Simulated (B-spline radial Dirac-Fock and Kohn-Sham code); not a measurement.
X-ray form factors of hassium in several charge states

Model: relativistic Hartree-Fock (Dirac-Fock) wave functions, averaged over the configuration. Program: a radial finite-basis atomic code.

Configurations: Hs [Rn] 5f14 6d6 7s2; Hs⁺ [Rn] 5f14 6d5 7s2; Hs²⁺ [Rn] 5f14 6d5 7s1; Hs³⁺ [Rn] 5f14 6d4 7s1; Hs⁵⁺ [Rn] 5f14 6d3; Hs⁶⁺ [Rn] 5f14 6d2. The first column is f₀ of Hs, the others are differences from it.

| s (Å⁻¹) | Hs | Δ Hs⁺ | Δ Hs²⁺ | Δ Hs³⁺ | Δ Hs⁵⁺ | Δ Hs⁶⁺ |
| --- | --- | --- | --- | --- | --- | --- |
| 0 | 108.000 | -1.000 | -2.000 | -3.000 | -5.000 | -6.000 |
| 0.05 | 106.521 | -0.812 | -1.634 | -2.521 | -4.309 | -5.238 |
| 0.1 | 102.700 | -0.435 | -0.866 | -1.480 | -2.741 | -3.481 |
| 0.15 | 97.743 | -0.148 | -0.230 | -0.551 | -1.208 | -1.700 |
| 0.2 | 92.538 | -0.016 | +0.076 | -0.028 | -0.209 | -0.462 |
| 0.25 | 87.474 | +0.026 | +0.144 | +0.160 | +0.244 | +0.178 |
| 0.3 | 82.668 | +0.037 | +0.111 | +0.176 | +0.346 | +0.394 |
| 0.35 | 78.144 | +0.039 | +0.058 | +0.132 | +0.284 | +0.382 |
| 0.4 | 73.912 | +0.035 | +0.017 | +0.080 | +0.175 | +0.278 |
| 0.45 | 69.974 | +0.028 | -0.006 | +0.038 | +0.077 | +0.160 |
| 0.5 | 66.330 | +0.018 | -0.017 | +0.009 | +0.010 | +0.063 |
| 0.6 | 59.889 | -0.001 | -0.015 | -0.018 | -0.044 | -0.043 |
| 0.7 | 54.470 | -0.010 | -0.005 | -0.021 | -0.039 | -0.061 |
| 0.8 | 49.912 | -0.011 | +0.002 | -0.013 | -0.019 | -0.043 |
| 0.9 | 46.061 | -0.007 | +0.004 | -0.005 | -0.004 | -0.020 |
| 1 | 42.775 | -0.002 | +0.003 | 0.000 | +0.003 | -0.003 |
| 1.1 | 39.937 | +0.002 | +0.001 | +0.003 | +0.004 | +0.005 |
| 1.2 | 37.447 | +0.003 | -0.001 | +0.003 | +0.003 | +0.008 |
| 1.4 | 33.195 | +0.003 | -0.002 | +0.002 | 0.000 | +0.005 |
| 1.6 | 29.565 | 0.000 | -0.001 | 0.000 | 0.000 | +0.002 |

Values without a named source are computed, but for edge energies of neutral atoms, which are taken from tables.
